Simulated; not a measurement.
Reactions of FH₄SbSi (`F[SiH2][SbH2]`).

Program: an electronic-structure code. Geometries: PBE0-D4/def2-TZVP. ΔE: electronic, gas phase. CBS: MP2 limit from def2 TZ/QZ plus the TZ coupled-cluster correction, frozen cores. This one scheme is used for every species. Open shells (•) are unrestricted, without spin–orbit coupling. Elements past krypton have def2 core potentials. For Sb outer-core shells are correlated without core-valence functions, which leaves a few kJ/mol of doubt a bond. One conformer a species, not always the lowest.

Question: Order these by ΔE at CCSD(T)/CBS, lowest first. (Best estimate.)
A. `F[SiH2][SbH2]` + HCl → `Cl[SiH2][SbH2]` + H–F
B. `F[SiH2][SbH2]` + NH₃ → `N[SiH2][SbH2]` + H–F
C. `F[SiH2][SbH2]` + `C[SiH3]` → `[SiH3][CH2][SbH2]` + `F[SiH3]`
D. `F[SiH2][SbH2]` + CH₃OH → `OC[SiH2][SbH2]` + H–F
E. `F[SiH2][SbH2]` + `C#CNC` → `C#CN(C)[SiH2]F` + `[SbH3]`
F. `F[SiH2][SbH2]` + `[SiH3]OCS` → `F[SiH2]O[SiH3]` + `S[CH2][SbH2]`
G. `F[SiH2][SbH2]` + NH₃ → `[NH2][SbH2]` + `F[SiH3]`
H. `F[SiH2][SbH2]` → `[SbH2]`• + `F[SiH2]`•

Answer: F (-39.8 kcal/mol), E (-10.6 kcal/mol), A (+6.5 kcal/mol), C (+10.5 kcal/mol), G (+13.0 kcal/mol), B (+19.2 kcal/mol), D (+31.5 kcal/mol), H (+64.3 kcal/mol).

Largest T1 diagnostic: 0.014, for `F[SiH2]`•.

Wall-clock times of runs on species here (2 to 12 atoms): PBE0-D4/def2-TZVP relaxation (20 runs), 0.65 to 56 s each; PBE0-D4/def2-TZVP vibrational analysis (18 runs), 1.2 s to 3.2 min each. They ran on 2 to 4 threads of various AMD EPYC, Arm Neoverse and Intel Xeon processors (where recorded). Some hosts were shared with other jobs. The program was a development build.
